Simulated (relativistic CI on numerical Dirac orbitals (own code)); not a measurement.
Energy levels of Og CVIII

Calculated at this level of theory: Dirac-Coulomb-Breit CI, separate exchange-only KLI orbitals for each configuration, model QED (radiative potential, 1s self-energy scaled to tabulated hydrogen-like ionisation energies up to Z = 110 and extrapolated), unscaled Slater integrals (own radial code, finite nucleus).

Configuration list (outside the closed core [Ne]): 3s, 3p, 3d, 4s, 4p, 4d, 4f, 5s, 5p, 5d, 5f, 5g, 6s, 6p, 6d, 7s, 7p. Levels of other configurations are missing.

The lowest level is 3s 2S_1/2, with 100 % of that term; Hund's rules for 3s give 2S with J = 1/2, in agreement.

```csv
No.,Configuration,Term,J,E (Ry),%,Next component (%),jj configuration (%)
1,3s,2S,1/2,0.00,100,,3s (100)
2,3p,2P°,1/2,21.51,100,,3p1/2 (100)
3,3p,2P°,3/2,330.02,100,,3p3/2 (100)
4,3d,2D,3/2,354.39,100,,3d3/2 (100)
5,3d,2D,5/2,406.67,100,,3d5/2 (100)
6,4s,2S,1/2,819.52,100,,4s (100)
7,4p,2P°,1/2,828.03,100,,4p1/2 (100)
8,4p,2P°,3/2,953.04,100,,4p3/2 (100)
9,4d,2D,3/2,962.22,100,,4d3/2 (100)
10,4d,2D,5/2,984.85,100,,4d5/2 (100)
11,4f,2F°,5/2,988.78,100,,4f5/2 (100)
12,4f,2F°,7/2,998.72,100,,4f7/2 (100)
13,5s,2S,1/2,1173.11,100,,5s (100)
14,5p,2P°,1/2,1177.26,100,,5p1/2 (100)
15,5p,2P°,3/2,1239.31,100,,5p3/2 (100)
16,5d,2D,3/2,1243.78,100,,5d3/2 (100)
17,5d,2D,5/2,1255.43,100,,5d5/2 (100)
18,5f,2F°,5/2,1257.42,100,,5f5/2 (100)
19,5f,2F°,7/2,1262.55,100,,5f7/2 (100)
20,5g,2G,7/2,1262.80,100,,5g7/2 (100)
21,5g,2G,9/2,1265.79,100,,5g9/2 (100)
22,6s,2S,1/2,1356.07,100,,6s (100)
23,6p,2P°,1/2,1358.38,100,,6p1/2 (100)
24,6p,2P°,3/2,1393.46,100,,6p3/2 (100)
25,6d,2D,3/2,1395.97,100,,6d3/2 (100)
26,6d,2D,5/2,1402.71,100,,6d5/2 (100)
27,7s,2S,1/2,1462.56,100,,7s (100)
28,7p,2P°,1/2,1463.97,100,,7p1/2 (100)
29,7p,2P°,3/2,1485.67,100,,7p3/2 (100)
```

Energies count from the lowest computed level; ° marks odd parity. Filled j subshells are mostly left out of the jj labels.

The mean weight of the leading LS term, summed over parents, in these 29 levels is 100 %, and that of the leading jj configuration (from the same eigenvectors) 100 %.

At this charge energies of transitions that change n are usually good to better than 1 %, and those within a shell (Δn = 0) to a few per cent.

The run behind this took 1.3 s of wall time on one thread (processor not recorded).
